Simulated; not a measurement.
Pu29+, configuration [Kr] 4d10 4f14 5s2 5p3.

All-electron calculation, scalar-relativistic Kohn-Sham, exchange-only LDA, spin-polarised, spherical densities, point nucleus; open shells are filled with parallel spins first (spin-orbit coupling, left out, can overturn this in heavy ions). Program: a radial shooting solver on a logarithmic mesh with Libxc functionals.

Energy parts (hartree):
part                   energy
total             -29188.6415
kinetic            34768.6395
electron-nucleus  -72327.8808
Hartree             8806.8542
exchange            -436.2544

Orbitals (lengths in bohr, moments of r in powers of bohr; r(90%) holds 90 % of the orbital's charge):
orbital  occ.  eigenvalue (hartree)  r(90%)      <r^2>       <r^4>      <r>
1s up       1             -4525.435  0.0245  0.0002458   1.740e-07  0.01321
1s down     1             -4525.393  0.0245  0.0002458   1.740e-07  0.01321
2s up       1             -877.4176  0.0867   0.003662  0.00002357  0.05544
2s down     1             -877.3926  0.0867   0.003662  0.00002357  0.05544
2p up       3             -728.2580  0.0851   0.003316  0.00002198  0.05199
2p down     3             -728.2246  0.0851   0.003316  0.00002198  0.05199
3s up       1             -244.7006   0.210    0.02343   0.0008279   0.1430
3s down     1             -244.6730   0.210    0.02343   0.0008278   0.1430
3p up       3             -203.5147   0.221    0.02534    0.001003   0.1477
3p down     3             -203.4850   0.221    0.02534    0.001003   0.1477
3d up       5             -169.1909   0.208    0.02110   0.0007738   0.1344
3d down     5             -169.1624   0.208    0.02110   0.0007737   0.1344
4s up       1             -83.92894   0.439     0.1065     0.01614   0.3073
4s down     1             -83.88224   0.439     0.1064     0.01611   0.3072
4p up       3             -70.37104   0.477     0.1243     0.02235   0.3311
4p down     3             -70.31780   0.477     0.1241     0.02225   0.3309
4d up       5             -57.25157   0.502     0.1334     0.02698   0.3410
4d down     5             -57.19088   0.502     0.1330     0.02677   0.3405
4f up       7             -43.56561   0.506     0.1264     0.02718   0.3304
4f down     7             -43.50268   0.505     0.1257     0.02681   0.3296
5s up       1             -38.65774   0.832     0.3963      0.2127   0.5967
5s down     1             -38.38216   0.830     0.3945      0.2111   0.5952
5p up       3             -33.79062   0.907     0.4695      0.2996   0.6486
5p down     0             -33.48921   0.906     0.4683      0.2987   0.6476
5d up       0             -28.67042   0.985     0.5474      0.4134   0.6982
5d down     0             -28.36358   0.987     0.5475      0.4147   0.6980
6s up       0             -22.41048    1.36      1.095       1.585   0.9927
6s down     0             -22.20943    1.37      1.106       1.615   0.9979

The highest occupied level is 5p up at -919.49 eV. Spin moment in Bohr magnetons: 3.

Timing: the run behind this took 0.28 s of wall time on one thread (processor not recorded).
